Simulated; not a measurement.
O4Ru, singlet, at a GFN2-xTB geometry (such geometries of metal compounds can be far from the true shape) (core potentials on Ru). Base run: the program with R2SCAN/def2-SV(P).

The program was given this input:
Input:
```yaml
crystal:
  periodic: [false, false, false]
  atoms:
    - {symbol: Ru, position_ang: [-0.00000000, 0.00000000, -0.00000000]}
    - {symbol: O, position_ang: [1.11719637, 0.66144806, -0.94159510]}
    - {symbol: O, position_ang: [0.71248096, -0.83185432, 1.17159373]}
    - {symbol: O, position_ang: [-0.91933211, -0.98382505, -0.87129751]}
    - {symbol: O, position_ang: [-0.91034522, 1.15423131, 0.64129888]}
basis:
  gaussian:
    orbitals: def2-SV_P_.json
hamiltonian:
  xc: r2scan
```
The basis file holds def2-SV(P) in the JSON format of the Basis Set Exchange.

Each row names what was changed in the base input (with any setting that the change needs).

| change | ΔE vs base (eV) | <S^2> |
|---|---|---|
| base | 0.00 | 0.000 |
| charge = 2; multiplicity = 1 | 34.00 | 0.000 |
| reference = unrestricted | 0.00 | 0.000 |
| charge = 0; multiplicity = 5; reference = restricted open-shell | 6.79 | 6.000 |
| charge = 0; multiplicity = 5 | 6.53 | 6.040 |
| charge = 0; multiplicity = 3; reference = restricted open-shell | 3.49 | 2.000 |
| charge = -1; multiplicity = 2 | -1.52 | 0.753 |
| charge = 1; multiplicity = 4 | 15.37 | 3.789 |
| charge = 0; multiplicity = 3 | 3.38 | 2.019 |
| charge = 1; multiplicity = 2 | 12.67 | 0.816 |

All states are at the same geometry, so the differences are vertical. Another spin state of an ion may lie lower. Anions depend strongly on diffuse functions, and one that lies above the neutral species isn't bound at this level. A row whose <S^2> is well above S(S+1) is a mixture of spin states.
